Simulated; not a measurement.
Reaction (substitution at a C–C bond): `FC1(CCl)O[SiH2]1` + H₂Te → `ClC[TeH]` + `FC1O[SiH2]1`

Isolated molecules relaxed with PBE0-D4/def2-TZVP; ΔE leaves out vibrations. CCSD(T)/CBS is the MP2 limit (def2-TZVPP, def2-QZVPP) plus CCSD(T) − MP2 in def2-TZVPP, frozen cores. DFT in def2-TZVPP. def2 core potentials past Kr. For Te outer-core shells are correlated without core-valence functions, which leaves a few kJ/mol of doubt a bond. Each species was taken in one conformer, which may not be the lowest.

```
             level  ΔE (kJ/mol)  difference from CCSD(T)/CBS
            PBE-D4         26.7                          2.2
         r2SCAN-D4         33.5                          9.0
           PBE0-D4         30.8                          6.3
           ωB97M-V         32.2                          7.7
     HF/def2-TZVPP         33.6                          9.1
    MP2/def2-TZVPP         26.0                          1.5
   CCSD/def2-TZVPP         31.5                          7.0
CCSD(T)/def2-TZVPP         30.8                          6.3
     HF/def2-QZVPP         32.6                          8.1
    MP2/def2-QZVPP         21.9                         -2.6
       CCSD(T)/CBS         24.5                            0
```

Largest T1 diagnostic among the species: 0.015.

From PBE to PBE0 (25 % exact exchange), in def2-TZVPP and without D4, ΔE moves by +4.1 kJ/mol.

CCSD(T)/CBS has its own doubt, a few kJ/mol and more with outer-core shells, so smaller differences from it don't rank the levels.

Wall-clock times of runs on species here (3 to 10 atoms): PBE-D4/def2-TZVPP single point (4 runs), 0.3 to 3.1 s each on 2 to 4 threads; r2SCAN-D4/def2-TZVPP single point (4 runs), 0.6 to 6 s each on 2 to 4 threads; MP2/def2-QZVPP single point (3 runs), 12 to 27 s each on 2 to 4 threads; PBE0-D4/def2-TZVP vibrational analysis (3 runs), 1.5 to 78 s each on 2 threads. The processor was Arm Neoverse V1 (where recorded). Some hosts were shared with other jobs. The program was a development build.
